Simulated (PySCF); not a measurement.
Isomers of C4H12BP, mass 102.077 u with the commonest isotopes. Computed with PySCF 2.14.0, PBE0-D3(BJ)/def2-SVP geometry optimisation, gas phase. One conformer each, none proved a minimum here; rigid rotors.

**Question.** Order these by radius of gyration √(Σ m r²/M), largest first.
A. `[CH3:1][C:2]([CH3:3])([CH3:4])[BH:5][PH2:6]` with C2–B5–P6–H -48° and -151°
B. `[CH3:1][CH2:2][CH2:3][B:4]([CH3:5])[PH2:6]` with C1–C2–C3–B4 -176°, C2–C3–B4–C5 20°, C3–B4–P6–H -138° and -38°
C. `[BH3-:1][P@@H+:2]([CH3:3])[CH2:4][CH:5]=[CH2:6]` with B1–P2–C4–C5 -179°, P2–C4–C5–C6 -100°

**Answer.** B (2.250 Å), C (1.981 Å), A (1.953 Å).

**Question.** Order these by rotational constant B, largest first.
A. `[CH3:1][C:2]([CH3:3])([CH3:4])[BH:5][PH2:6]` with C2–B5–P6–H -48° and -151°
B. `[BH3-:1][P@@H+:2]([CH3:3])[CH2:4][CH:5]=[CH2:6]` with B1–P2–C4–C5 -179°, P2–C4–C5–C6 -100°
C. `[CH3:1][CH2:2][CH2:3][B:4]([CH3:5])[PH2:6]` with C1–C2–C3–B4 -176°, C2–C3–B4–C5 20°, C3–B4–P6–H -138° and -38°

**Answer.** B (1574 MHz), A (1542 MHz), C (1189 MHz).

**Question.** Order these by dipole moment, smallest first.
A. `[CH3:1][C:2]([CH3:3])([CH3:4])[BH:5][PH2:6]` with C2–B5–P6–H -48° and -151°
B. `[BH3-:1][P@@H+:2]([CH3:3])[CH2:4][CH:5]=[CH2:6]` with B1–P2–C4–C5 -179°, P2–C4–C5–C6 -100°
C. `[CH3:1][CH2:2][CH2:3][B:4]([CH3:5])[PH2:6]` with C1–C2–C3–B4 -176°, C2–C3–B4–C5 20°, C3–B4–P6–H -138° and -38°

**Answer.** A (0.85 D), C (1.32 D), B (5.03 D).

```
              SMILES  point group  Ia (u·Å²)  Ib (u·Å²)  Ic (u·Å²)      κ  μa (D)  μb (D)  μc (D)
[BH3-][P@@H+](C)CC=C           C1     102.41     321.09     377.50  -0.87    4.18    2.79    0.22
          CC(C)(C)BP           C1     117.57     327.84     333.55  -0.98    0.48    0.34    0.61
            CCCB(C)P           C1     100.89     424.89     507.54  -0.90    0.85    0.48    0.89
```

Time and hardware: 3 timed runs behind this (PBE0-D3(BJ)/def2-SVP geometry optimisation; inputs of 18 atoms) took 50 s to 2.8 min of wall time each, on one thread of Arm Neoverse N1 or Arm Neoverse V1. The hosts were shared with other jobs, which can slow a run.
